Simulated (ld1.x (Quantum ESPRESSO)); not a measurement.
Ni: ultrasoft pseudisation with PBEsol, fully relativistic reference atom.

```json
{"Element": "nickel", "Generator": "ld1.x (Quantum ESPRESSO) 7.5", "Type": "ultrasoft", "Functional": "PBEsol", "Relativity": "fully relativistic", "Frozen core": "[Ar]", "Valence charge": "10", "Reference configuration": "3d8 4s2 4p0", "Partial waves": "4s (bound): rcut 2.15, rcutus 2.50 bohr; 4s channel at 0.65 Ry: rcut 2.15, rcutus 2.50 bohr; 4p (bound, empty): rcut 2.25, rcutus 2.60 bohr; 4p channel at 3.45 Ry: rcut 2.25, rcutus 2.60 bohr; 3d (bound): rcut 1.05, rcutus 1.30 bohr; 3d channel at -0.3 Ry: rcut 1.05, rcutus 1.30 bohr", "Local potential": "all-electron potential smoothed inside 2.15 bohr (lloc = -1)", "Core correction": "a·sin(br)/r model core, default radius (core density twice the valence density)", "Augmentation charge": "PSQ, radius 1.15 bohr"}
```

Open shells are filled in proportion to 2j + 1 (rel_dist='average').

Task: Does the generator finish with these settings?

Result: Yes, a potential is produced and its reference levels are reproduced.

Task: Estimate the cutoffs (Ry, on a coarse ladder) from which the occupation-weighted sum of valence levels, in a spherical-Bessel basis at the reference potential, stays within 10 and 1 mRy of its value at 400 Ry.

Result: 70 Ry and 110 Ry.

Task: What does a ghost test show?

Result: No extra level below or beside the all-electron valence levels (s, p1/2, p3/2, d3/2, d5/2, f tested).

Task: Is the overlap operator S = 1 + Σ q|β⟩⟨β| positive definite (Bessel basis up to 400 Ry)?

Result: Yes: its lowest eigenvalue is 0.38 (s channel).

Task: Which valence shell sets the plane-wave cutoff?

Result: 3d: its level needs 80 Ry to come within 1 mRy, against 6 Ry for 4s.

Task: Tests: 3d8 4s1 4p0; 3d8 4s0 4p0; 3d7 4s0 4p0; 3d7 4s2 4p0; 3d8 4s1 4p1; 3d8 4s0 4p1; 3d9 4s0 4p0. Which has the largest error in its energy relative to the reference configuration, and how large is it?

Result: 3d7 4s0 4p0, with -180 meV (all-electron minus pseudo) on +64.03 eV.

Timing: the calculation behind this took 2.3 s of wall time on one thread (processor not recorded).
